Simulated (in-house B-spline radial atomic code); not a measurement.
Fl⁸⁺. Computed with a B-spline radial atomic code. Model: all-electron spherical atom, spin shells full or empty, radial basis limit, no spin-orbit coupling, Breit or QED, empty-state partial waves extrapolated as (l+1/2)^-4, RPA, G0W0 and static COHSEX of the highest shell as one setting changes (uncorrelated shells keep exact exchange).

Configuration taken from the isoelectronic series.

Empty minority-spin level lies below the highest occupied level: each spin potential is zero at infinity, spin occupations fixed.

In a row where one electron alone is correlated, RPA and GW hold only self-correlation.

Without the two-electron picture change, core correlation of heavy ions comes too large.

Given: element Fl; charge 8; filled core Rn; hamiltonian one-electron scalar X2C; mean-field start PBE; highest l of empty states 9; nuclear rms radius 6.1036 fm; highest mean-field shell 7s up.

Shell: 5f 7 7, 6d 5 0, 7s 1 0 (electrons up and down).

```tsv
lowest nl shells left uncorrelated	RPA correlation energy (hartree)	G0W0 level (eV)	G0W0 minus most complete (meV)	COHSEX level (eV)
0	-10.594	-113.7	0	-115.61
1	-10.114	-113.7	0.3	-115.61
2	?	?	?	?
3	-9.1279	-113.7	1	-115.6
4	-8.9133	-113.7	-2.7	-115.61
5	?	?	?	?
6	-7.0889	-113.69	8.2	-115.6
7	-6.8949	-113.7	-3.9	-115.63
8	-6.2978	-113.7	-2.4	-115.63
9	-5.2249	-113.68	19.5	-115.6
10	-3.6476	-113.61	94.6	-115.49
11	-3.4946	-113.63	71.2	-115.55
12	-2.9896	-113.64	63.6	-115.59
13	-2.0779	-113.59	105.4	-115.49
14	-1.8897	-113.66	35.9	-115.6
15	-0.51682	-113.2	499.5	-114.83
16	-0.17905	-112.95	745.6	-114.41
17	-0.010122	-112.22	1482	-112.83
```

(1) What follows for lowest nl shells left uncorrelated = 5?

(2) What follows for lowest nl shells left uncorrelated = 2?

Answers

(1) RPA correlation energy -8.2392 hartree; G0W0 level -113.7 eV; G0W0 minus most complete -1 meV; COHSEX level -115.61 eV.

(2) RPA correlation energy -9.8484 hartree; G0W0 level -113.7 eV; G0W0 minus most complete -0.6 meV; COHSEX level -115.61 eV.

Cost: 18 timed runs behind this needed 2.1 to 40 s of wall time each (median 16 s), on one thread of AMD EPYC 7R43 (Zen 3). The hosts were shared, so the times are rough.
